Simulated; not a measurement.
Values are calculated unless marked as measured or tabulated.
Md XCIX, 3 electrons, occupied as [He] 2s1 (the NIST ground configuration). Level of theory: Dirac Kohn-Sham, exchange-only PBE, spin-unpolarised, spherical densities, finite nucleus; Fermi nuclear charge, rms radius 5.89 fm (estimated from 0.836 A^(1/3) + 0.57 fm) (a radial shooting solver on a logarithmic mesh with Libxc functionals).

Normalised radial functions P(r) = r R(r) (large component), r in bohr:

```
   r/bohr * 1s1/2, o 2p1/2, + 2p3/2 (the largest magnitude, 7.37, reaches the edge; | marks zero, & curves that meet)
0.0008699 + o                      *
 0.001046 +  o                       *
 0.001257 +  o                          *
 0.001511 +   o                             *
 0.001816 |+  o                                *
 0.002183 |+   o                                  *
 0.002645 |+    o                                     *
 0.003179 | +    o                                       *
 0.003821 |  +    o                                         *
 0.004593 |  +      o                                          *
 0.005521 |    +      o                                         *
 0.006637 |     +       o                                        *
 0.008042 |       +        o                                    *
 0.009666 |         +         o                               *
  0.01162 |            +         o                         *
  0.01397 |                +        o                 *
  0.01679 |                    +        o      *
  0.02018 |                       +     * o
  0.02445 |                     *     +     o
  0.02939 |              *               +   o
  0.03533 |         *                      +o
  0.04246 |    *                         o+
  0.05104 |  *                      o   +
  0.06185 |*                  o    +
  0.07434 *             o    +
  0.08936 *       o    +
   0.1074 *   o  +
   0.1291 * o +
   0.1552 *&
```

1s1/2: eigenvalue -161329 eV, 0 radial nodes, <r> = 0.0118 bohr, 90 % of the charge inside 0.0220 bohr. 2p1/2 (empty): eigenvalue -41155 eV, 0 radial nodes, <r> = 0.0370 bohr, 90 % of the charge inside 0.0633 bohr. 2p3/2 (empty): eigenvalue -34323 eV, 0 radial nodes, <r> = 0.0477 bohr, 90 % of the charge inside 0.0771 bohr.

The run behind this took 0.04 s of wall time on one thread (processor not recorded).
